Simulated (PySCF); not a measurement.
PySCF input (M06-2X/def2-TZVPD):

```python
from pyscf import gto, scf, dft

mol = gto.M(
    atom='''
    Te   -0.01161377   -0.05806005    0.29664959
    F     0.40269439    1.65596319   -0.79263972
    N    -0.25377935   -1.49297415   -1.00422763
    H    -1.24387820   -1.43372680   -1.26242809
    ''',
    basis='def2-tzvpd',
    ecp='def2-tzvp',
    charge=-1,
    spin=0,
    verbose=4,
)

mf = dft.RKS(mol, xc='m062x').density_fit(auxbasis='def2-universal-jkfit')
mf.grids.level = 4
mf.conv_tol = 1e-9
mf.max_cycle = 100
mf.max_memory = 1500
mf.kernel()
if not mf.converged:
    mf = mf.newton()
    mf.kernel(mf.make_rdm1())
mf.analyze()
```

Output:

```
ECP def2-tzvp not found for  H
ECP def2-tzvp not found for  F
ECP def2-tzvp not found for  N
PySCF version 2.14.0

[INPUT] verbose = 4
[INPUT] num. atoms = 4
[INPUT] num. electrons = 42
[INPUT] charge = -1
[INPUT] spin (= nelec alpha-beta = 2S) = 0
[INPUT] symmetry False subgroup None
[INPUT] Mole.unit = angstrom
[INPUT] Symbol           X                Y                Z      unit          X                Y                Z       unit  Magmom
[INPUT]  1 Te    -0.011613770000  -0.058060050000   0.296649590000 AA   -0.021946844574  -0.109717593279   0.560586480065 Bohr   0.0
[INPUT]  2 F      0.402694390000   1.655963190000  -0.792639720000 AA    0.760982108999   3.129316901461  -1.497871986252 Bohr   0.0
[INPUT]  3 N     -0.253779350000  -1.492974150000  -1.004227630000 AA   -0.479573467570  -2.821312254555  -1.897715187421 Bohr   0.0
[INPUT]  4 H     -1.243878200000  -1.433726800000  -1.262428090000 AA   -2.350589130317  -2.709350989449  -2.385643342058 Bohr   0.0

nuclear repulsion = 121.251931261063
number of shells = 51
number of NR pGTOs = 219
number of NR cGTOs = 145
basis = def2-tzvpd
ecp = def2-tzvp

******** <class 'pyscf.df.df_jk.DFRKS'> ********
method = DFRKS
initial guess = minao
damping factor = 0
level_shift factor = 0
DIIS = <class 'pyscf.scf.diis.CDIIS'>
diis_start_cycle = 1
diis_space = 8
diis_damp = 0
SCF conv_tol = 1e-09
SCF conv_tol_grad = None
SCF max_cycles = 100
direct_scf = False
XC library pyscf.dft.libxc version 7.1.2
    S. Lehtola, C. Steigemann, M. J. T. Oliveira, and M. A. L. Marques,  SoftwareX 7, 1–5 (2018)
XC functionals = m062x
    Y. Zhao and D. G. Truhlar,  Theor. Chem. Acc. 120, 215 (2008)
    Y. Zhao and D. G. Truhlar,  Theor. Chem. Acc. 120, 215 (2008)
radial grids:
    Treutler-Ahlrichs [JCP 102, 346 (1995); DOI:10.1063/1.469408] (M4) radial grids

becke partition: Becke, JCP 88, 2547 (1988); DOI:10.1063/1.454033
pruning grids: <function nwchem_prune>
grids dens level: 4
symmetrized grids: False
atomic radii adjust function: <function treutler_atomic_radii_adjust>
small_rho_cutoff = 0
Set gradient conv threshold to 3.16228e-05
Initial guess from minao.
tot grids = 104008
******** <class 'pyscf.df.df.DF'> ********
auxbasis = def2-universal-jkfit
init E= -381.082433890975
  HOMO = -0.718036308942821  LUMO = -0.605203022418703  gap/eV = 3.07035
cycle= 1 E= -420.808176044424  delta_E= -39.7  |g|= 3.39  |ddm|= 28.3
[...]
cycle= 15 E= -423.164832752555  delta_E= -4.41e-10  |g|= 1.09e-05  |ddm|= 7.88e-05
  HOMO = -0.0574140605146667  LUMO = 0.12031146289548  gap/eV = 4.83616
Extra cycle  E= -423.164832752639  delta_E= -8.42e-11  |g|= 7.42e-06  |ddm|= 2.91e-05
converged SCF energy = -423.164832752639
**** SCF Summaries ****
Total Energy =                        -423.164832752639086
Nuclear Repulsion Energy =             121.251931261062850
One-electron Energy =                 -932.346179609250385
Two-electron Energy =                  387.929415595548448
Two-electron Coulomb Energy =          426.495876506425475
DFT Exchange-Correlation Energy =      -38.566460910877041
HOMO-LUMO gap [eV] =                     4.836157823120049
**** MO energy ****
MO #1   energy= -24.9847649536239  occ= 2
MO #2   energy= -14.53397817279    occ= 2
MO #3   energy= -6.34321584857143  occ= 2
MO #4   energy= -4.45290438578786  occ= 2
MO #5   energy= -4.44274108221514  occ= 2
MO #6   energy= -4.43557755679336  occ= 2
MO #7   energy= -1.57392650261302  occ= 2
MO #8   energy= -1.57005515022787  occ= 2
MO #9   energy= -1.56318891452914  occ= 2
MO #10  energy= -1.55577434609247  occ= 2
MO #11  energy= -1.55460167772054  occ= 2
MO #12  energy= -1.0463920657714   occ= 2
MO #13  energy= -0.698013804950349 occ= 2
MO #14  energy= -0.464586817524193 occ= 2
MO #15  energy= -0.29694274363657  occ= 2
MO #16  energy= -0.275483628223961 occ= 2
MO #17  energy= -0.27366176087948  occ= 2
MO #18  energy= -0.236499352953047 occ= 2
MO #19  energy= -0.151407713892954 occ= 2
MO #20  energy= -0.106825005401024 occ= 2
MO #21  energy= -0.0574140605146667 occ= 2
MO #22  energy= 0.12031146289548   occ= 0
MO #23  energy= 0.124696312456358  occ= 0
MO #24  energy= 0.134193471618463  occ= 0
MO #25  energy= 0.163358723279195  occ= 0
MO #26  energy= 0.175422287383709  occ= 0
MO #27  energy= 0.215349838803029  occ= 0
MO #28  energy= 0.226557957153749  occ= 0
MO #29  energy= 0.254268872155528  occ= 0
MO #30  energy= 0.266590210853133  occ= 0
MO #31  energy= 0.2804408619754    occ= 0
MO #32  energy= 0.290859414110294  occ= 0
MO #33  energy= 0.307448195034883  occ= 0
MO #34  energy= 0.311588254343822  occ= 0
MO #35  energy= 0.321603858170708  occ= 0
MO #36  energy= 0.333467736410921  occ= 0
MO #37  energy= 0.352781503540986  occ= 0
MO #38  energy= 0.372266555197263  occ= 0
MO #39  energy= 0.377635266356596  occ= 0
MO #40  energy= 0.40365730425826   occ= 0
MO #41  energy= 0.430205997768337  occ= 0
MO #42  energy= 0.435949927443145  occ= 0
MO #43  energy= 0.483177949645347  occ= 0
MO #44  energy= 0.486621955821589  occ= 0
MO #45  energy= 0.523060214158523  occ= 0
MO #46  energy= 0.533051057455128  occ= 0
MO #47  energy= 0.546207530069758  occ= 0
MO #48  energy= 0.575450576241394  occ= 0
MO #49  energy= 0.603310926794961  occ= 0
MO #50  energy= 0.622932043971689  occ= 0
MO #51  energy= 0.638990897995156  occ= 0
MO #52  energy= 0.679449684795543  occ= 0
MO #53  energy= 0.698735313500998  occ= 0
MO #54  energy= 0.730805016987614  occ= 0
MO #55  energy= 0.732816243311309  occ= 0
MO #56  energy= 0.750612952343614  occ= 0
MO #57  energy= 0.77663535677048   occ= 0
MO #58  energy= 0.828473842944325  occ= 0
MO #59  energy= 0.843096637190141  occ= 0
MO #60  energy= 0.857260223818196  occ= 0
MO #61  energy= 0.873752285942679  occ= 0
MO #62  energy= 0.890102952297905  occ= 0
MO #63  energy= 0.903928321407181  occ= 0
MO #64  energy= 0.959403691508925  occ= 0
MO #65  energy= 0.971274668040859  occ= 0
MO #66  energy= 1.01388335550145   occ= 0
MO #67  energy= 1.04835523710357   occ= 0
MO #68  energy= 1.1061442619759    occ= 0
MO #69  energy= 1.1183990528921    occ= 0
MO #70  energy= 1.13931368437518   occ= 0
MO #71  energy= 1.16974648535468   occ= 0
MO #72  energy= 1.2364815968282    occ= 0
MO #73  energy= 1.27429494559754   occ= 0
MO #74  energy= 1.29314286085227   occ= 0
MO #75  energy= 1.32566179958477   occ= 0
MO #76  energy= 1.36190007400292   occ= 0
MO #77  energy= 1.38270884707778   occ= 0
MO #78  energy= 1.52727305640896   occ= 0
MO #79  energy= 1.54120276293544   occ= 0
MO #80  energy= 1.57803485792275   occ= 0
MO #81  energy= 1.60694543049107   occ= 0
MO #82  energy= 1.64127961078405   occ= 0
MO #83  energy= 1.67269529340425   occ= 0
MO #84  energy= 1.70184774113831   occ= 0
MO #85  energy= 1.71875201263732   occ= 0
MO #86  energy= 1.76719305112399   occ= 0
MO #87  energy= 1.79628257894866   occ= 0
MO #88  energy= 1.85396077398699   occ= 0
MO #89  energy= 2.03084936770889   occ= 0
MO #90  energy= 2.17844377072235   occ= 0
MO #91  energy= 2.33123721823287   occ= 0
MO #92  energy= 2.42518042356191   occ= 0
MO #93  energy= 2.52847305783825   occ= 0
MO #94  energy= 2.5396494398005    occ= 0
MO #95  energy= 2.55445822985836   occ= 0
MO #96  energy= 2.56222843187105   occ= 0
MO #97  energy= 2.57321271056271   occ= 0
MO #98  energy= 2.61623828096304   occ= 0
MO #99  energy= 2.70996829557436   occ= 0
MO #100 energy= 2.95761384997046   occ= 0
MO #101 energy= 2.98127741245616   occ= 0
MO #102 energy= 3.13339774234246   occ= 0
MO #103 energy= 3.16508761068351   occ= 0
MO #104 energy= 3.21420701010081   occ= 0
MO #105 energy= 3.2217869623607    occ= 0
MO #106 energy= 3.25722079021409   occ= 0
MO #107 energy= 3.3648598669966    occ= 0
[...]
```

It need not be the lowest isomer of its formula. Whether it binds its extra electron was not tested at this geometry.
